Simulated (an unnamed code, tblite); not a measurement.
Forces on GaEt3 (C₆H₁₅Ga) at its PBE-D4/def2-SVP geometry. The state is a singlet with charge 0.

The xTB rows come from tblite. Another isomer (singlet) lies 0.38 eV lower at PBE0-D4/def2-TZVP; other spin states weren't run for this one.

GFN1-xTB (tblite), largest force 0.79 eV/Å:

```xyz
22
positions Å, forces eV/Å
C     0.185    1.254    1.016   -0.157    0.205    0.489
C     1.325    2.156    0.516    0.494    0.585   -0.083
C     1.275   -1.423   -0.854    0.118   -0.265   -0.531
C     2.398   -1.673    0.163    0.619   -0.269    0.368
C    -2.116   -0.691   -0.741   -0.233   -0.499   -0.384
C    -3.196    0.243   -0.183   -0.678    0.364    0.187
Ga   -0.237   -0.291   -0.188    0.053    0.054    0.049
H     0.453    0.818    2.006    0.004    0.355   -0.217
H    -0.739    1.847    1.192    0.454    0.065    0.050
H     1.567    2.971    1.233   -0.183   -0.406   -0.241
H     2.264    1.586    0.349   -0.464    0.193    0.118
H     1.076    2.646   -0.449    0.014   -0.273    0.429
H     1.681   -0.896   -1.749    0.080   -0.300    0.290
H     0.869   -2.382   -1.243    0.409    0.153    0.139
H     3.240   -2.257   -0.267   -0.433    0.267    0.087
H     2.828   -0.724    0.549   -0.232   -0.395   -0.245
H     2.038   -2.240    1.048    0.062    0.248   -0.440
H    -2.318   -1.750   -0.460   -0.222    0.385   -0.070
H    -2.129   -0.695   -1.855   -0.271    0.068    0.343
H    -4.217   -0.028   -0.532    0.506    0.034    0.094
H    -3.221    0.229    0.927    0.070   -0.075   -0.494
H    -3.024    1.299   -0.480   -0.010   -0.496    0.062
```

GFN2-xTB (tblite), largest force 0.94 eV/Å:

```
C -0.015 0.440 0.656
C 0.479 0.507 -0.123
C 0.422 -0.406 -0.604
C 0.547 -0.200 0.397
C -0.612 -0.540 -0.464
C -0.554 0.384 0.209
Ga 0.099 0.199 0.166
H 0.002 0.346 -0.278
H 0.413 -0.047 -0.022
H -0.187 -0.471 -0.292
H -0.567 0.196 0.116
H -0.001 -0.336 0.500
H 0.051 -0.303 0.333
H 0.290 0.214 0.155
H -0.486 0.321 0.120
H -0.319 -0.445 -0.283
H 0.048 0.296 -0.519
H -0.142 0.405 -0.067
H -0.197 0.066 0.376
H 0.584 0.059 0.124
H 0.119 -0.099 -0.565
H 0.028 -0.585 0.064
```

PBE-D4/def2-TZVP (unnamed code), largest force 0.33 eV/Å:

```
C -0.145 0.052 0.291
C 0.229 0.170 -0.108
C 0.021 -0.112 -0.303
C 0.220 -0.042 0.209
C -0.070 -0.254 -0.196
C -0.205 0.186 0.113
Ga 0.013 0.017 -0.005
H -0.055 0.128 -0.251
H 0.256 -0.143 -0.053
H -0.080 -0.218 -0.172
H -0.263 0.140 0.048
H 0.049 -0.139 0.256
H -0.087 -0.141 0.240
H 0.117 0.249 0.118
H -0.229 0.149 0.093
H -0.129 -0.253 -0.116
H 0.079 0.152 -0.246
H 0.033 0.284 -0.060
H -0.012 0.017 0.292
H 0.269 0.054 0.078
H 0.020 -0.008 -0.297
H -0.031 -0.287 0.068
```

Wall-clock times with 22 atoms in the input: PBE-D4/def2-TZVP single point in the unnamed code, 5.5 s on 4 threads, on Arm Neoverse V2. Each time covers all that its run computed. The hosts were shared, so the times are rough. The unnamed code was a development build.
